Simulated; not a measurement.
One change: `C[SiH](O)O[SiH3]` becomes `C[SiH](S)O[SiH3]`.

PBE0-D4/def2-TZVP geometries, multiplicity 1. Each molecule was computed in one conformer, which needn't be the lowest.

| property | `C[SiH](O)O[SiH3]` |
| --- | --- |
| HOMO energy (PBE/def2-TZVPP) / eV | -7.03 |
| HOMO–LUMO gap (PBE/def2-TZVPP) / eV | 6.42 |
| LUMO energy (PBE0/def2-TZVPP) / eV | 0.24 |
| size of the dipole moment (ωB97M-V/def2-TZVPP) / D | 0.38 |
| LUMO energy (PBE/def2-TZVPP) / eV | -0.61 |
| size of the dipole moment (B3LYP/def2-TZVPP) / D | 0.38 |

(1) Give the same properties after the change, and the shifts. (Estimate.)

Answers

(1) The calculation gave: 
| property | `C[SiH](S)O[SiH3]` | shift |
| --- | --- | --- |
| HOMO energy (PBE/def2-TZVPP) / eV | -6.35 | 0.68 |
| HOMO–LUMO gap (PBE/def2-TZVPP) / eV | 5.61 | -0.81 |
| LUMO energy (PBE0/def2-TZVPP) / eV | 0.11 | -0.13 |
| size of the dipole moment (ωB97M-V/def2-TZVPP) / D | 0.64 | 0.26 |
| LUMO energy (PBE/def2-TZVPP) / eV | -0.74 | -0.13 |
| size of the dipole moment (B3LYP/def2-TZVPP) / D | 0.63 | 0.25 |

With PBE0 the HOMO rises by 0.84 eV and the LUMO falls by 0.13 eV, so the gap narrows by about 0.97 eV. PBE moves the HOMO by 0.68 eV and ωB97M-V by 0.90 eV. Dipoles are sizes alone; their direction can turn.

B3LYP here is the variant with VWN-RPA as its local correlation; programs differ in this.

Positive LUMOs are unbound, so they and the gaps depend on the basis.

Wall times of runs on species here (13 atoms): PBE0-D4/def2-TZVPP single point (2 runs), 2.9 to 6.5 s each on 2 to 4 threads, plus one NVIDIA H100 GPU for one of the runs; PBE0-D4/def2-TZVP relaxation (2 runs), 52 s to 6.5 min each on 2 to 4 threads, plus one NVIDIA H100 GPU for one of the runs. They ran on AMD EPYC 7R13 or Arm Neoverse V1. The hosts and some GPUs were shared, so the times are rough. The program was a development build.
